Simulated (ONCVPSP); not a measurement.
# Pseudopotential generation for copper (Cu): ONCV, PBE, scalar-relativistic.

| Quantity | Value |
| --- | --- |
| Element | Cu |
| Generator | ONCVPSP 4.0.1 |
| Type | optimised norm-conserving Vanderbilt (ONCV) |
| Functional | PBE |
| Relativity | scalar-relativistic |
| Frozen core | [Ne] |
| Valence charge | 19 |
| Reference configuration | 3s2 3p6 3d10 4s0.5 (charge +0.5) |
| Partial waves | 3s+4s: rc 1.25 bohr, ncon 3, nbas 7, qcut 12.1 1/bohr, 2 projectors; 3p: rc 1.00 bohr, ncon 4, nbas 8, qcut 15.4 1/bohr, 2 projectors, debl 2 Ha; 3d: rc 1.60 bohr, ncon 4, nbas 9, qcut 11 1/bohr, 2 projectors, debl 2.8 Ha |
| Local potential | polynomial inside 0.95 bohr (lpopt 5, dvloc0 0 Ha) |
| Core correction | Teter function, fcfact 1.75, rcfact 1.4 |

In the p channel the program set the typed energies aside and used -2.802, 0.250 Ha.

All-electron outer shells of the reference configuration (PBE, scalar-relativistic, ld1.x):

| shell | level (eV) | outermost node (bohr) | outermost maximum (bohr) |
| --- | --- | --- | --- |
| 2p | -920.96 | – | 0.16 |
| 3s | -118.78 | 0.29 | 0.61 |
| 3p | -76.24 | 0.26 | 0.62 |
| 3d | -9.13 | – | 0.60 |
| 4s | -8.10 | 0.89 | 2.19 |

Task: Estimate the cutoffs (Ha) at which the residual kinetic energy of the hardest occupied pseudo-wave falls to 1 and 0.1 mHa per electron.

Result: 44 Ha and 53 Ha.

Task: Does the potential have ghost states?

Result: No bound ghost flagged; no localised positive-energy state flagged.

Task: Tests: 3s2 3p6 3d10 4s1; 3s2 3p6 3d10 4s0; 3s2 3p6 3d9 4s0; 3s2 3p6 3d7 4s0. Which has the largest error in its energy relative to the reference configuration, and how large is it?

Result: 3s2 3p6 3d7 4s0, with +871 meV (all-electron minus pseudo) on +125.05 eV.

The ONCVPSP run behind this took 3.1 s of wall time on one thread (processor not recorded).
